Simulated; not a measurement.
A nudged elastic band was laid between two geometries of GeH4 + H2O (8 atoms, charge 0, multiplicity 1).

Theory: RKS PBE0-D4/def2-SVP.

```json
{
  "movable images": "9",
  "climbing image": "yes",
  "spring": "5.0 eV/Å²",
  "optimiser": "quadratic models (default)",
  "start path": "through a guess of the saddle point",
  "force threshold": "0.03 eV/Å",
  "iteration limit": "60",
  "end points": "relaxed"
}
```

Image 0:

```xyz
8
Properties=species:S:1:pos:R:3
Ge 0.381 0.033 -0.141
H 0.366 -0.109 1.391
H 1.852 -0.017 -0.605
H -0.240 1.367 -0.566
H -0.365 -1.149 -0.779
O -2.606 0.039 0.951
H -2.632 -0.913 0.804
H -2.223 0.118 1.831
```

Image 10:

```xyz
8
Properties=species:S:1:pos:R:3
Ge -0.189 -0.074 -0.815
H -1.256 0.532 3.441
H 1.137 -0.648 -0.272
H -0.100 1.442 -1.020
H -0.567 -0.793 -2.127
O -1.496 -0.282 0.387
H -1.665 -1.206 0.600
H -1.331 0.399 2.693
```

Task: Which bonds break or form, and what moves?

Result: Bonds broken: Ge1–H2, O6–H8. Bonds formed: Ge1–O6, H2–H8. GeH4 + H2O becomes GeH4O + H2.

Task: Give the energies along the band, and the barrier.

Result: The run converged. The highest image is number 4 of 0 to 10, 187.5 kJ/mol above the first end and 172.5 kJ/mol above the last; the last end lies 15.0 kJ/mol above the first. A vibrational analysis at the climbing image gives one clearly imaginary mode, 1334i cm⁻¹: a first-order saddle point. The orbitals stay closed-shell, which can raise the energy where a bond breaks towards radicals; this wasn't checked here.

```csv
image,path coordinate (Å),energy (kJ/mol),Ge1–H2 (Å),O6–H8 (Å),Ge1–O6 (Å)
0,0.00,0.0,1.54,0.96,3.18
1,0.78,3.8,1.54,0.96,3.29
2,1.56,14.5,1.54,0.96,3.18
3,2.34,78.0,1.59,0.98,2.57
4,3.11,187.5,1.92,1.16,2.02
5,3.70,89.1,2.28,1.65,1.85
6,4.28,30.9,2.77,2.02,1.80
7,4.86,17.8,3.32,2.35,1.79
8,5.44,16.0,3.78,2.42,1.79
9,6.02,15.3,4.12,2.41,1.79
10,6.60,15.0,4.43,2.41,1.79
```

Task: What is the geometry of the highest image?

Result: 
```xyz
8
Properties=species:S:1:pos:R:3
Ge -0.202 0.043 -0.190
H -0.246 0.695 1.617
H 1.111 -0.658 0.207
H -0.072 1.486 -0.693
H -0.774 -0.799 -1.373
O -1.918 -0.324 0.803
H -2.161 -1.252 0.946
H -1.204 0.181 1.569
```

Task: What are the harmonic wavenumbers there?

Result: 1334i, 198, 385, 484, 618, 774, 803, 853, 887, 957, 984, 1363, 1667, 1847, 2058, 2147, 2183, 3807 cm⁻¹.

The band took 29 iterations and about 5 core-minutes.

The run took 5.3 min on 1 thread of Intel(R) Xeon(R) 6975P-C (Granite Rapids) (shared host), peak memory 0.18 GiB.
